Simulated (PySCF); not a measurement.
Species: C2H12Ge2Si.
Geometry (PBE0-D3(BJ)/def2-SVP, Å), atoms numbered from 1 in this order:
```
atom  x, y, z in Å
C1    -1.8666    0.7273   -0.8804
C2    -1.5171    0.7153    0.6014
Ge3   -0.6988   -0.9693    1.2019
Ge4    1.2798   -1.4137   -0.1321
Si5    2.5182    0.6024   -0.4061
H6    -2.5735   -0.0769   -1.1393
H7    -0.9731    0.5900   -1.5108
H8    -2.3305    1.6809   -1.1793
H9    -0.8109    1.5264    0.8454
H10   -2.4130    0.8880    1.2202
H11   -1.7082   -2.1296    1.0538
H12   -0.2933   -0.8638    2.6879
H13    2.1690   -2.4835    0.5348
H14    0.8792   -1.9418   -1.5266
H15    1.6513    1.6381   -1.0512
H16    2.9499    1.1206    0.9292
H17    3.7308    0.4011   -1.2575
```

Computed with PBE0-D3(BJ)/def2-SVP geometry optimisation, gas phase in PySCF.

Take the most abundant isotopes and a rigid rotor. The values belong to one conformer with, in the numbering `[CH3:1][CH2:2][GeH2:3][GeH2:4][SiH3:5]`, C1–C2–Ge3–Ge4 57°, C2–Ge3–Ge4–Si5 43°.

**Question.** What are A, B and C (cm⁻¹)?

**Answer.** Ia = 258.19, Ib = 538.81, Ic = 667.78 u·Å²; 505379 MHz·u·Å²/I gives 1957, 937.9 and 756.8 MHz, that is A = 0.06529, B = 0.03129, C = 0.02524 cm⁻¹.

**Question.** What kind of rotor is it?

**Answer.** An asymmetric top; Ray's κ = -0.698.

**Question.** What does the inertial defect say?

**Answer.** Not planar: Δ = Ic − Ia − Ib = -129.22 u·Å². For a rigid frame Δ = −2 Σ m c², so Σ m c² = 64.61 u·Å² lies off the ab plane: 19.93 from hydrogen and 44.68 from heavier atoms. The atom farthest from that plane is 2.09 Å away.

**Question.** Where do the levels up to J = 5 lie, in MHz?

**Answer.** Above 0(0,0):
J = 1: 1(0,1) 1695, 1(1,1) 2714, 1(1,0) 2895
J = 2: 2(0,2) 5062, 2(1,2) 5923, 2(1,1) 6466, 2(2,1) 9524, 2(2,0) 9546
J = 3: 3(0,3) 10060, 3(1,3) 10722, 3(1,2) 11807, 3(2,2) 14609, 3(2,1) 14717, 3(3,1) 20172, 3(3,0) 20173
J = 4: 4(0,4) 16636, 4(1,4) 17099, 4(1,3) 18899, 4(2,3) 21370, 4(2,2) 21682, 4(3,2) 26990, 4(3,1) 27002, 4(4,1) 34725, 4(4,0) 34725
J = 5: 5(0,5) 24742, 5(1,5) 25040, 5(1,4) 27711, 5(2,4) 29795, 5(2,3) 30474, 5(3,3) 35524, 5(3,2) 35570, 5(4,2) 43248, 5(4,1) 43249, 5(5,1) 53192, 5(5,0) 53192

**Question.** Which lines would a microwave search look for?

**Answer.** The dipole components are |μa| = 0.67 D, |μb| = 0.61 D, |μc| = 0.04 D. Intensities carry the squares of the components, which stand as 1.00 : 0.84 : 0.00 (a : b : c). Some lines, for components of 0.1 D or more:

```csv
type,branch,"J(Ka,Kc)",MHz,lower level (cm⁻¹)
b,R,"4(2,2) ← 3(3,1)",1510,0.673
b,R,"2(0,2) ← 1(1,1)",2348,0.091
a,R,"2(0,2) ← 1(0,1)",3367,0.057
b,Q,"3(3,1) ← 3(2,2)",5563,0.487
b,R,"3(1,3) ← 2(0,2)",5660,0.169
b,Q,"4(4,1) ← 4(3,2)",7735,0.900
a,R,"5(2,4) ← 4(2,3)",8425,0.713
b,R,"3(2,1) ← 2(1,2)",8794,0.198
b,R,"4(2,2) ← 3(1,3)",10960,0.358
b,R,"4(3,2) ← 3(2,1)",12273,0.491
b,R,"5(3,3) ← 4(2,2)",13842,0.723
b,R,"4(4,0) ← 3(3,1)",14553,0.673
```

Not checked by PBE0-D3(BJ)/def2-SVP frequencies. These are rigid-rotor constants of the computed structure; measured ground-state constants (B0) also hold zero-point vibration. A rigid rotor knows nothing of internal rotation, which can split or shift real lines.

The PBE0-D3(BJ)/def2-SVP geometry optimisation behind this (17 atoms in its input) needed 1.8 min (wall time) on one thread (processor not recorded).
